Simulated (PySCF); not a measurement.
Here is a job for PySCF.
```python
from pyscf import gto, scf, dft

mol = gto.Mole()
mol.atom = '''
    Si    0.255254    0.243316    0.243156
    F    -0.690741   -0.733729    1.068053
    F    -0.739276    1.068379   -0.684292
    F     1.032956   -0.713142   -0.762003
'''
mol.basis = 'def2-svp'
mol.charge = 0
mol.spin = 1
mol.verbose = 4
mol.build()

mf = dft.UKS(mol)
mf.xc = 'wb97x_v'
mf.kernel()
```

Task: What is the computed HOMO energy (WB97X-V/def2-SVP (PySCF))?

Result: -10.38 eV

Task: Give the total energy at the level WB97X-V/def2-SVP.

Result: -588.654797 Ha

Task: What is the computed nuclear repulsion energy (WB97X-V/def2-SVP)?

Result: 176.9054 Eh

Task: Give the dipole moment at the level WB97X-V/def2-SVP.

Result: 1.85 D

Task: Estimate the <S^2> that WB97X-V/def2-SVP returns for this input.

Result: 0.751

Task: Estimate the number of basis functions that WB97X-V/def2-SVP returns for this input.

Result: 60

These values belong to the state on which the SCF converged, which isn't shown to be the lowest.
